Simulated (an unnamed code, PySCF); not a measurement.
C2H7AlO, charge -1, doublet, geometry from GFN2-xTB (such geometries of metal compounds can be far from the true shape) (a state made from the parent by changing its charge; the spin is typed, not shown lowest) (in this run its highest filled SCF level lies above zero, so its values depend strongly on the basis, on diffuse functions most of all). Base run: MP2/STO-3G run with PySCF.

PySCF was given this input:
```python
from pyscf import gto, scf, mp

mol = gto.M(
    atom='''
Al   -0.059499    0.014810   -0.039856
C    -1.484436   -1.620793    0.200320
H    -1.070656   -2.586678   -0.127885
H    -2.420790   -1.492399   -0.364077
H    -1.787492   -1.759919    1.249447
C     0.230929    1.932802   -1.039998
H     1.109020    1.928797   -1.703930
H     0.392184    2.755555   -0.326598
H    -0.615211    2.248087   -1.669626
O     1.323695   -0.329480    0.886694
H     2.097916   -0.522190    1.405315
''',
    basis='sto-3g',
    charge=-1,
    spin=1,
    verbose=4,
)

mf = scf.UHF(mol)
mf.kernel()

pt = mp.MP2(mf)
pt.kernel()
print('E(MP2) = %.10f' % pt.e_tot)
```

The same geometry, method and basis name were run in the unnamed code and PySCF, at each program's defaults and at the settings that a row names. The base is PySCF at its defaults. Differences at the defaults can come from grids, fitting, cores and function types together.

```json
[
 {"code and settings": "PySCF, defaults (exact integrals, spherical functions, all electrons correlated)", "ΔE vs base (µEh)": "0.0", "basis functions": "31", "E (Eh)": "-391.60209", "SCF cycles": "11"},
 {"code and settings": "unnamed code, defaults (factorised integrals, spherical functions, frozen core)", "ΔE vs base (µEh)": "8328", "basis functions": "31", "E (Eh)": "-391.59376", "SCF cycles": "-"},
 {"code and settings": "PySCF, frozen core", "ΔE vs base (µEh)": "8319", "basis functions": "31", "E (Eh)": "-391.59377", "SCF cycles": "11"},
 {"code and settings": "unnamed code, high accuracy, frozen core", "ΔE vs base (µEh)": "8319", "basis functions": "31", "E (Eh)": "-391.59377", "SCF cycles": "-"}
]
```

Open shells are given as the SCF converged; they aren't shown to be the lowest states, and a large step between rows can be another state.
